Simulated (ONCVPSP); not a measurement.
# Configuration tests for Np (Z = 93) (ONCV)

neptunium, optimised norm-conserving Vanderbilt (ONCV), made with ONCVPSP 4.0.1 (PBE, non-relativistic). Core [Xe] 4f14 5d10, reference 5f5 6s2 6p6 7s2. Waves: 6s+7s: rc 3.10 bohr, ncon 4, nbas 7, qcut 4.3 1/bohr, 2 projectors; 6p: rc 2.00 bohr, ncon 3, nbas 7, qcut 4.8 1/bohr, 1 projector; d scattering state at 0.12 Ha: rc 2.85 bohr, ncon 4, nbas 8, qcut 3.2 1/bohr, 2 projectors, debl 3.8 Ha; 5f: rc 1.05 bohr, ncon 4, nbas 9, qcut 12.4 1/bohr, local. Local part: the f channel. Core correction: Teter function, fcfact 5.25, rcfact 1.25.

In the d channel the program set the typed energies aside and used 0.050, 3.850 Ha.

Energies are relative to the spin-unpolarised reference configuration 5f5 6s2 6p6 7s2; without spin polarisation the order of configurations can differ from experiment.

| valence configuration | charge | ΔE all-electron (eV) | error AE − PS (meV) |
| --- | --- | --- | --- |
| 5f4 6s2 6p6 6d1 7s2 | 0 | 5.914 | -45 |
| 5f4 6s2 6p6 6d1 7s1 | +1 | 11.572 | -70 |
| 5f4 6s2 6p6 6d1 7s0 | +2 | 21.946 | -117 |
| 5f3 6s2 6p6 7s0 | +4 | 82.143 | -29 |

Levels in the configuration 5f4 6s2 6p6 6d1 7s2:

| level | all-electron (eV) | pseudo (eV) |
| --- | --- | --- |
| 5f | -11.140 | -11.168 |
| 6s | -36.920 | -37.309 |
| 6p | -22.835 | -22.760 |
| 7s | -3.467 | -3.484 |
| 6d | -3.754 | -3.679 |

Note: ghosts flagged at negative energy: s at -359.4 eV, p at -213.4 eV; GHOST(+) flagged for s at 27.3 eV, d at 55.2 eV. A true bound ghost makes a file unfit for plane-wave use.

Run time: the ONCVPSP run behind this took 7.7 s of wall time on one thread (processor not recorded).
